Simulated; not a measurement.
Values are calculated unless marked as measured or tabulated.
All-electron atom: Pu3+ in [Rn] 5f5.

Code: a radial shooting solver on a logarithmic mesh with Libxc functionals. Model: Dirac Kohn-Sham, PBE, spin-unpolarised, spherical densities, finite nucleus; open shells fill j = l - 1/2 first; Fermi nuclear charge, rms radius 5.8948 fm.

Energy parts (eV):
| part | energy |
|---|---|
| total | -807316.18 |
| kinetic | 998787.90 |
| electron-nucleus | -2090553.62 |
| Hartree | 297982.57 |
| exchange-correlation | -13533.04 |

Orbitals (lengths in bohr, moments of r in powers of bohr; <r^-3> diverges for s and p1/2):
| orbital | occ. | eigenvalue (eV) | <r^-3> | <r> | <r^2> |
|---|---|---|---|---|---|
| 1s1/2 | 2 | -121895.7 | - | 0.01323 | 0.0002466 |
| 2s1/2 | 2 | -22974.62 | - | 0.05470 | 0.003618 |
| 2p1/2 | 2 | -22197.87 | - | 0.04413 | 0.002477 |
| 2p3/2 | 4 | -17937.10 | 38220 | 0.05463 | 0.003639 |
| 3s1/2 | 2 | -5858.788 | - | 0.1425 | 0.02341 |
| 3p1/2 | 2 | -5499.048 | - | 0.1336 | 0.02096 |
| 3p3/2 | 4 | -4511.813 | 9569 | 0.1525 | 0.02705 |
| 3d3/2 | 4 | -3936.324 | 1707 | 0.1313 | 0.02024 |
| 3d5/2 | 6 | -3738.369 | 1297 | 0.1369 | 0.02186 |
| 4s1/2 | 2 | -1530.160 | - | 0.3092 | 0.1081 |
| 4p1/2 | 2 | -1365.754 | - | 0.3070 | 0.1074 |
| 4p3/2 | 4 | -1105.572 | 2555 | 0.3439 | 0.1344 |
| 4d3/2 | 4 | -842.4056 | 429.5 | 0.3398 | 0.1330 |
| 4d5/2 | 6 | -794.8611 | 317.3 | 0.3507 | 0.1415 |
| 4f5/2 | 6 | -448.6702 | 79.39 | 0.3379 | 0.1335 |
| 4f7/2 | 8 | -436.0486 | 74.09 | 0.3433 | 0.1376 |
| 5s1/2 | 2 | -362.1414 | - | 0.6402 | 0.4584 |
| 5p1/2 | 2 | -297.0608 | - | 0.6640 | 0.4952 |
| 5p3/2 | 4 | -233.8841 | 617.7 | 0.7432 | 0.6200 |
| 5d3/2 | 4 | -138.0786 | 86.69 | 0.8270 | 0.7767 |
| 5d5/2 | 6 | -128.6592 | 63.08 | 0.8548 | 0.8299 |
| 5f5/2 | 5 | -28.4675 | 7.489 | 1.285 | 2.000 |
| 5f7/2 | 0 | -27.3406 | 6.803 | 1.318 | 2.109 |
| 6s1/2 | 2 | -74.6416 | - | 1.405 | 2.201 |
| 6p1/2 | 2 | -55.4698 | - | 1.558 | 2.720 |
| 6p3/2 | 4 | -44.8989 | 99.54 | 1.779 | 3.544 |
| 6d3/2 | 0 | -23.1834 | 8.415 | 2.430 | 6.687 |
| 6d5/2 | 0 | -22.2814 | 6.043 | 2.518 | 7.173 |
| 7s1/2 | 0 | -22.4787 | - | 3.189 | 11.26 |

The highest occupied level is 5f5/2 at -28.468 eV. Summed over all electrons, <r^2> = 51.18 bohr^2, which gives a Langevin (diamagnetic) susceptibility term of -40.5 x 10^-6 cm^3/mol. For comparison, the ionisation energy in NIST's Atomic Spectra Database is 35.0 eV (semi-empirical). In exact Kohn-Sham theory the highest level is minus the ionisation energy, but local and semilocal functionals leave it too shallow, through self-interaction and a potential that decays too fast; potentials with the right tail come closer. The density falls to 0.001 e/bohr^3 at r = 3.53 bohr.

Beside tabulated values, note that spin-unpolarised runs miss the spin-polarisation part of the exchange energy of open shells.

The calculation behind this took 0.21 s of wall time on one thread (processor not recorded).
